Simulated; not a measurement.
Consider the formal exchange of groups at a B–N bond: `CNB(C)[SiH3]` + CH₄ → `CB(C)[SiH3]` + CH₃NH₂.

Calculated with an electronic-structure code (gas phase, PBE0-D4/def2-TZVP geometries, no zero-point term in ΔE). CCSD(T)/CBS adds triple-zeta CCSD(T) − MP2 to the extrapolated MP2 energy (def2 sets, frozen cores). This one scheme is used for every species. DFT in def2-TZVPP. B3LYP here is the variant with VWN-RPA as its local correlation; programs differ in this. One conformer a species, not always the lowest.

| level | ΔE (kcal/mol) | difference from CCSD(T)/CBS |
| --- | --- | --- |
| revPBE-D4 | 36.2 | 0.0 |
| PBE0-D4 | 35.9 | -0.3 |
| B3LYP-D4 | 36.9 | 0.7 |
| r2SCAN0-D4 | 36.0 | -0.2 |
| BHLYP-D4 | 36.3 | 0.1 |
| ωB97X-V | 35.4 | -0.8 |
| ωB97M-V | 36.0 | -0.2 |
| revPBE | 34.6 | -1.6 |
| r2SCAN | 36.0 | -0.2 |
| r2SCANh | 35.9 | -0.3 |
| BHLYP | 35.6 | -0.6 |
| CAM-B3LYP | 36.5 | 0.3 |
| LC-ωPBE | 35.3 | -0.9 |
| CCSD(T)/def2-SVP | 40.5 | 4.3 |
| MP2/def2-TZVPP | 37.4 | 1.2 |
| CCSD(T)/def2-TZVPP | 36.7 | 0.5 |
| CCSD(T)/CBS | 36.2 | 0 |

Largest T1 diagnostic among the species: 0.013.

At CCSD(T), def2-SVP lies +4.3 kcal/mol from the extrapolated value and def2-TZVPP +0.5 kcal/mol. Leaving LDA and LC-ωPBE aside and taking each functional with its dispersion term where it has one, the values, not all of them listed here, spread over 2.0 kcal/mol, from ωB97X-V to BLYP-D4. LDA lies +2.7 kcal/mol from PBE without D4.

CCSD(T)/CBS has its own doubt, a few kJ/mol and more with outer-core shells, so smaller differences from it don't rank the levels.

Wall-clock times of runs on species here (5 to 15 atoms): revPBE-D4/def2-TZVPP single point (4 runs), 0.25 to 2.9 s each; BHLYP-D4/def2-TZVPP single point (4 runs), 0.25 to 4 s each; wB97X-V/def2-TZVPP single point (4 runs), 0.75 to 11 s each; PBE0-D4/def2-TZVP vibrational analysis (4 runs), 1.7 s to 4.3 min each. They ran on 2 to 4 threads of Arm Neoverse V2 (where recorded). Some hosts were shared, and the program was a development build.
